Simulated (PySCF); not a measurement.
Species: Cu(NCMe)Me, C₃H₆CuN (singlet state).
Bonds: Cu1–N2, Cu1–C8, N2–C3, C3–C4. Hydrogens: H5, H6, H7 on C4; H9, H10, H11 on C8.

Method: PBE0-D3(BJ)/def2-SVP geometry optimisation, gas phase (PySCF).

Problem. List the bond lengths and angles at this level.

Solution. 
| bond | length (pm) |
| --- | --- |
| Cu1–N2 | 187.8 |
| Cu1–C8 | 191.1 |
| N2–C3 | 115.5 |
| C3–C4 | 144.7 |
| C4–H5, C4–H6, C4–H7 | 110.0 |
| C8–H9, C8–H10, C8–H11 | 110.5 |

Bonds in one row agree within 1 pm and their mean is given. A selection of angles:
| angle | degrees |
| --- | --- |
| N2–Cu1–C8 | 179.8 |
| Cu1–N2–C3 | 179.5 |
| N2–C3–C4 | 179.9 |
| C3–C4–H5 | 110.0 |
| H5–C4–H6 | 109.0 |
| Cu1–C8–H9 | 111.9 |
| H9–C8–H10 | 107.0 |

The 5 heavy atoms lie on one line within 0.05 Å. Cu1 (copper bonded to C and N) is linear (angle 179.8°).

No PBE0-D3(BJ)/def2-SVP frequencies stand behind this structure, so it isn't proved a minimum.

Time and hardware: the PBE0-D3(BJ)/def2-SVP geometry optimisation behind this (11 atoms in its input) took 47 s of wall time on one thread of Arm Neoverse V2, with a peak memory of 0.48 GiB. The host was shared with other jobs.
